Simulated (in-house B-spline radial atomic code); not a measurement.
The outermost shell (largest non-relativistic mean radius) with and without relativity; Dirac values are averaged over j. Computed with an all-electron radial atomic-structure program (B-spline basis): non-relativistic Hartree-Fock and Dirac-Hartree-Fock, averages of the configuration (point nuclei without relativity, finite nuclei with it).

For ions that NIST doesn't list, the configuration is carried over from the isoelectronic series.

```tsv
ion	configuration	outermost shell	radius non-relativistic (bohr)	radius Dirac (bohr)	radius change (%)	level non-relativistic (eV)	level Dirac (eV)	spin-orbit splitting (eV)
Ni4+	[Ar] 3d6	3d	0.83078	0.83359	0.33808	-81.276	-80.811	0.29928
Zr4+	[Ar] 3d10 4s2 4p6	4p	1.3304	1.3218	-0.64534	-80.301	-80.635	2.017
Sm4+	[Xe] 4f4	5p	1.5618	1.5312	-1.9583	-70.352	-71.56	4.5658
Ac4+	[Xe] 4f14 5d10 6s2 6p5	6p	1.9413	1.8702	-3.6624	-56.515	-58.287	8.0246
Th4+	[Xe] 4f14 5d10 6s2 6p6	6p	1.8769	1.8076	-3.6923	-59.266	-61.178	9.0892
Es4+	[Rn] 5f9	6p	1.6264	1.5184	-6.6389	-68.985	-74.853	17.252
Cn4+	[Rn] 5f14 6d6 7s2	7s	2.5322	2.0629	-18.534	-42.754	-54.095	-
Ts4+	[Rn] 5f14 6d10 7s2 7p1	7p	2.5326	2.3336	-7.8598	-41.475	-44.878	12.135
Og4+	[Rn] 5f14 6d10 7s2 7p2	7p	2.4347	2.2462	-7.7418	-43.763	-47.431	14.022
```

Timing: 18 timed runs behind this took 0.04 to 2.2 s of wall time each (median 0.63 s), on one thread (processor not recorded).
